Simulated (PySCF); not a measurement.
**Atomic charges against the basis set**

Compound: C₆H₆FN.
Numbering: `[NH2:1][c:2]1[cH:3][cH:4][cH:5][c:6]([F:7])[cH:8]1` (hydrogens: H9, H10 on N1; H11 on C3; H12 on C4; H13 on C5; H14 on C8)

PBE0 throughout (PySCF), one geometry, spherical d and f functions. Isolated species at its PBE0-D3(BJ)/def2-SVP geometry, gas phase. The first 7 of 13 kinds of atom are listed.

Mulliken charges (e):

```
        basis  functions      N1      C2      C3      C4      C5      C6      F7
       STO-3G         46  -0.397  +0.090  -0.117  -0.080  -0.130  +0.103  -0.074
     pcSseg-0         84  -0.746  +0.075  -0.180  -0.253  -0.218  +0.251  -0.366
        6-31G         84  -0.818  +0.252  -0.162  -0.185  -0.194  +0.287  -0.332
       6-31G*        124  -0.848  +0.330  -0.220  -0.171  -0.270  +0.434  -0.329
      cc-pVDZ        142  -0.147  +0.003  -0.005  +0.017  -0.051  +0.159  -0.171
     def2-SVP        142  -0.143  +0.044  -0.037  -0.023  -0.096  +0.274  -0.211
     pcSseg-1        166  -0.416  +0.070  -0.082  -0.078  -0.170  +0.325  -0.280
  aug-cc-pVDZ        238  -0.241  +0.822  +0.600  +0.635  +0.450  +0.388  -0.629
6-311+G(2d,p)        252  -0.515  +0.465  -0.306  -0.096  -0.065  +0.087  -0.319
    def2-TZVP        284  -0.450  +0.311  -0.261  -0.083  -0.250  +0.307  -0.192
      cc-pVTZ        324  -0.268  +0.142  -0.155  -0.114  -0.226  +0.275  -0.164
```

IAO charges (e):

| basis | functions | N1 | C2 | C3 | C4 | C5 | C6 | F7 |
| --- | --- | --- | --- | --- | --- | --- | --- | --- |
| STO-3G | 46 | -0.383 | +0.068 | -0.186 | -0.129 | -0.204 | +0.148 | -0.085 |
| pcSseg-0 | 84 | -0.464 | +0.116 | -0.215 | -0.130 | -0.230 | +0.270 | -0.238 |
| 6-31G | 84 | -0.502 | +0.127 | -0.215 | -0.131 | -0.227 | +0.277 | -0.254 |
| 6-31G* | 124 | -0.502 | +0.140 | -0.214 | -0.124 | -0.230 | +0.309 | -0.260 |
| cc-pVDZ | 142 | -0.496 | +0.142 | -0.220 | -0.126 | -0.234 | +0.310 | -0.261 |
| def2-SVP | 142 | -0.484 | +0.138 | -0.216 | -0.123 | -0.231 | +0.307 | -0.260 |
| pcSseg-1 | 166 | -0.500 | +0.138 | -0.220 | -0.128 | -0.233 | +0.308 | -0.267 |
| aug-cc-pVDZ | 238 | -0.526 | +0.142 | -0.221 | -0.130 | -0.234 | +0.312 | -0.273 |
| 6-311+G(2d,p) | 252 | -0.527 | +0.142 | -0.220 | -0.129 | -0.234 | +0.312 | -0.275 |
| def2-TZVP | 284 | -0.522 | +0.144 | -0.221 | -0.129 | -0.235 | +0.317 | -0.274 |
| cc-pVTZ | 324 | -0.519 | +0.144 | -0.222 | -0.129 | -0.236 | +0.317 | -0.272 |

Hirshfeld charges (e):

```
        basis  functions      N1      C2      C3      C4      C5      C6      F7
       STO-3G         46  -0.171  +0.067  -0.072  -0.025  -0.078  +0.071  -0.031
     pcSseg-0         84  -0.179  +0.059  -0.087  -0.041  -0.092  +0.085  -0.084
        6-31G         84  -0.190  +0.057  -0.084  -0.042  -0.090  +0.083  -0.094
       6-31G*        124  -0.189  +0.053  -0.085  -0.043  -0.090  +0.084  -0.083
      cc-pVDZ        142  -0.181  +0.054  -0.087  -0.044  -0.094  +0.079  -0.071
     def2-SVP        142  -0.184  +0.057  -0.088  -0.044  -0.094  +0.085  -0.079
     pcSseg-1        166  -0.191  +0.055  -0.087  -0.045  -0.094  +0.085  -0.082
  aug-cc-pVDZ        238  -0.195  +0.051  -0.086  -0.048  -0.094  +0.082  -0.086
6-311+G(2d,p)        252  -0.192  +0.047  -0.085  -0.048  -0.093  +0.080  -0.089
    def2-TZVP        284  -0.194  +0.051  -0.086  -0.047  -0.094  +0.082  -0.086
      cc-pVTZ        324  -0.194  +0.054  -0.087  -0.046  -0.094  +0.083  -0.082
```

Problem. Which scheme is steadiest as the basis changes?

Solution. Largest range over the bases for any column: Hirshfeld 0.06 e, IAO 0.19 e, Mulliken 0.91 e. Hirshfeld charges move least and Mulliken charges most, counted in e. Without the minimal STO-3G basis the ranges are Hirshfeld 0.02, IAO 0.06, Mulliken 0.91 e.

Problem. How much do the charges still move between the two largest bases, def2-TZVP and cc-pVTZ?

Solution. At most, over all atoms: Mulliken 0.182 e, IAO 0.003 e, Hirshfeld 0.004 e.

Problem. What do the same runs give for the total energy, the frontier levels and the dipole moment?

Solution. 
```csv
basis,energy (Eh),HOMO (eV),LUMO (eV),μ (D)
STO-3G,-381.4493,-3.62,3.22,2.19
pcSseg-0,-385.5397,-6.10,-0.02,3.16
6-31G,-386.3168,-5.84,0.29,3.10
6-31G*,-386.4016,-5.76,0.35,2.73
cc-pVDZ,-386.4392,-5.88,0.14,2.83
def2-SVP,-386.1338,-5.98,0.05,2.89
pcSseg-1,-386.3704,-6.11,-0.12,2.88
aug-cc-pVDZ,-386.4648,-6.11,-0.28,2.76
"6-311+G(2d,p)",-386.5267,-6.11,-0.24,2.81
def2-TZVP,-386.5609,-6.07,-0.13,2.81
cc-pVTZ,-386.5481,-6.03,-0.07,2.78
```

The dipole is fixed by the density alone, so its range of 0.97 D shows that the density itself changes with the basis, not only its division among atoms.

Timing: 11 timed runs behind this (inputs of 14 atoms) took 4 to 44 s of wall time each (median 13 s), on one thread (processor not recorded). For example: PBE0/STO-3G NMR shielding, 4 s; PBE0/6-31G NMR shielding, 8.4 s; PBE0/6-31G* NMR shielding, 13 s; PBE0/pcSseg-1 NMR shielding, 19 s; PBE0/6-311+G(2d,p) NMR shielding, 29 s; PBE0/cc-pVTZ NMR shielding, 44 s. This isn't a like-for-like benchmark.
